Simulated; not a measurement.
Task: Neutral uranium, 92 electrons, occupied as [Kr] 4d(3/2: 4, 5/2: 6) 4f14 5s2 5p6 5d10 5f3 6s2 6p6 6d1 7s2. Method: Dirac Kohn-Sham, PBE, spin-unpolarised, spherical densities, point nucleus; open shells fill j = l - 1/2 first; computed with a radial shooting solver on a logarithmic mesh with Libxc functionals. Some entries of the table are withheld. Estimate them.

| orbital | occ. | eigenvalue (eV) | r(max) (bohr) |
|---|---|---|---|
| 1s1/2 | 2 | -115834.7 | 0.008110 |
| 2s1/2 | 2 | -21631.48 | 0.04851 |
| 2p1/2 | 2 | -20852.32 | 0.03464 |
| 2p3/2 | 4 | -17022.47 | 0.04358 |
| 3s1/2 | 2 | -5459.495 | 0.1369 |
| 3p1/2 | 2 | -5106.719 | 0.1268 |
| 3p3/2 | 4 | -4224.239 | 0.1446 |
| 3d3/2 | 4 | (1) | 0.1112 |
| 3d5/2 | 6 | (2) | 0.1159 |
| 4s1/2 | 2 | -1390.537 | 0.3049 |
| 4p1/2 | 2 | -1231.848 | 0.3009 |
| 4p3/2 | 4 | -1001.799 | 0.3354 |
| 4d3/2 | 4 | (3) | 0.3232 |
| 4d5/2 | 6 | (4) | 0.3331 |
| 4f5/2 | 6 | -376.5431 | 0.2835 |
| 4f7/2 | 8 | -365.5311 | 0.2878 |
| 5s1/2 | 2 | -308.2705 | 0.6342 |
| 5p1/2 | 2 | -246.8152 | 0.6529 |
| 5p3/2 | 4 | -192.4816 | 0.7247 |
| 5d3/2 | 4 | -102.8038 | 0.7841 |
| 5d5/2 | 6 | -94.7567 | 0.8077 |
| 6s1/2 | 2 | -47.2887 | 1.352 |
| 6p1/2 | 2 | -29.6223 | 1.478 |
| 6p3/2 | 4 | -20.8027 | 1.673 |
| 7s1/2 | 2 | -4.1721 | 3.502 |
| 5f5/2 | 3 | -3.3632 | (5) |
| 5f7/2 | 0 | -2.5443 | (6) |
| 6d3/2 | 1 | -2.5173 | 2.354 |
| 6d5/2 | 0 | -2.0386 | 2.489 |

Result: 
(1) 3d3/2 eigenvalue (eV): -3668.219
(2) 3d5/2 eigenvalue (eV): -3489.301
(3) 4d3/2 eigenvalue (eV): -749.8445
(4) 4d5/2 eigenvalue (eV): -707.5657
(5) 5f5/2 r(max) (bohr): 1.055
(6) 5f7/2 r(max) (bohr): 1.077

The calculation behind this took 0.19 s of wall time on one thread (processor not recorded).
